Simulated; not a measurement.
A set of 12 reactions (ligand exchange), with CCSD(T)/CBS values in kJ/mol:

```csv
reaction,ΔE
`O[SiH2]C[SiH2]Cl` + `[OH][AlH2]` → `O[SiH2][O][AlH2]` + `C[SiH2]Cl`,-125.0
`CN(C)BO` + `NCS` → `OBNCS` + `CNC`,7.7
`F[Si](Cl)(Cl)O[SiH3]` + `O[SiH3]` → `F[Si](Cl)(O[SiH3])O[SiH3]` + HCl,-38.9
`[SiH3][InH][SeH]` + `[OH][Mg][SH]` → `[SiH3][O][Mg][SH]` + `[SeH][InH2]`,-85.9
`O[SiH](F)[O][GaH2]` + `[SiH3]CS` → `[SiH3]C[S][GaH2]` + `O[SiH](O)F`,-12.2
`O[SiH2]C[SiH2]Cl` + `O[SiH](F)F` → `F[SiH](F)O[SiH2]Cl` + `C[SiH2]O`,-104.3
`[SiH3][InH][SeH]` + `O[SiH3]` → `[SiH3][O][InH][SeH]` + SiH₄,-26.8
`[NH2][Ti]([NH2])([OH])[F]` + HCl → `[NH2][Ti]([NH2])([OH])[Cl]` + H–F,7.2
`C=[N][In]([F])[SH]` + CH₃OH → `C[O][In]([F])[SH]` + `C=N`,-23.5
`[SiH3][CH]([SiH3])[GaH2]` + `BOCO` → `BOCO[SiH3]` + `[SiH3][CH2][GaH2]`,-64.3
`C#[C][Ge]([CH3])([F])[F]` + H–F → `C#[C][Ge]([F])([F])[F]` + CH₄,-52.2
`O[SiH](F)[O][GaH2]` + `NB1CS1` → `[GaH2][NH]B1CS1` + `O[SiH](O)F`,33.2
```

Isolated molecules relaxed with PBE0-D4/def2-TZVP; ΔE leaves out vibrations. CCSD(T)/CBS is the MP2 limit (def2-TZVPP, def2-QZVPP) plus CCSD(T) − MP2 in def2-TZVPP, frozen cores. This one scheme is used for every species. DFT in def2-TZVPP. B3LYP here is the variant with VWN-RPA as its local correlation; programs differ in this. Elements past krypton have def2 core potentials. For Ga, Ge, In, Mg, Se, Ti outer-core shells are correlated without core-valence functions, which leaves a few kJ/mol of doubt a bond. Scalar relativity is left out up to krypton. One conformer a species, not always the lowest. Close contacts that the SMILES don't draw, and that count in the energies: Ga···O 2.28 Å in `O[SiH](F)[O][GaH2]`.

(1) Give the mean, mean absolute and largest difference (level minus CCSD(T)/CBS, kJ/mol) for: PBE-D4, B3LYP-D4, ωB97X-V, ωB97M-V, B2PLYP, PBE, r2SCAN, PBE0, HF/def2-TZVPP, MP2/def2-TZVPP, CCSD(T)/def2-TZVPP, HF/def2-QZVPP, MP2/def2-QZVPP, MP2/CBS(def2). (An estimate is asked.)

The largest T1 diagnostic in the set is 0.024, for `[NH2][Ti]([NH2])([OH])[Cl]` (customary mark 0.02).

CCSD(T)/CBS is a level of theory with its own doubt, and the functionals carry their triple-zeta basis error, so these figures describe this set and don't rank the functionals.

## Answers

(1) Computed: 
```
             level   mean  mean absolute  largest
            PBE-D4    7.7           10.5     21.3
          B3LYP-D4   -1.2            4.5    -10.1
           ωB97X-V    1.5            4.8     15.8
           ωB97M-V    2.1            4.5     12.2
            B2PLYP   -2.0            5.0    -14.2
               PBE    7.5           10.5     21.4
            r2SCAN    1.8            5.4    -15.3
              PBE0    5.4            7.5     21.8
     HF/def2-TZVPP  -10.8           13.8    -28.3
    MP2/def2-TZVPP    0.0            2.3      5.2
CCSD(T)/def2-TZVPP    0.3            3.0      7.7
     HF/def2-QZVPP  -12.0           15.3    -30.8
    MP2/def2-QZVPP   -0.6            1.9     -7.6
     MP2/CBS(def2)   -0.3            2.4    -10.3
```

Wall times of runs on species here (2 to 13 atoms): PBE-D4/def2-TZVPP single point (41 runs), 0.2 to 12 s each on 2 to 4 threads, plus one NVIDIA H100 GPU for one of the runs; B3LYP-D4/def2-TZVPP single point (41 runs), 0.25 to 16 s each on 2 to 4 threads, plus one NVIDIA H100 GPU for one of the runs; B97M-V/def2-TZVPP single point (38 runs), 0.45 to 19 s each on 2 to 4 threads; CCSD(T)/def2-QZVPP single point (10 runs), 0.75 to 87 s each on 2 threads, plus one NVIDIA H100 GPU for 3 of the runs; PBE0-D4/def2-TZVP relaxation (41 runs), 0.65 s to 4.3 min each on 2 to 4 threads, plus one NVIDIA H100 GPU for 3 of the runs; PBE0-D4/def2-TZVP vibrational analysis (37 runs), 1.2 s to 3.9 min each on 2 to 4 threads, plus one NVIDIA H100 GPU for one of the runs. They ran on various AMD EPYC, Arm Neoverse and Intel Xeon processors (where recorded). Some hosts and some GPUs were shared, so the times are rough. The program was a development build.
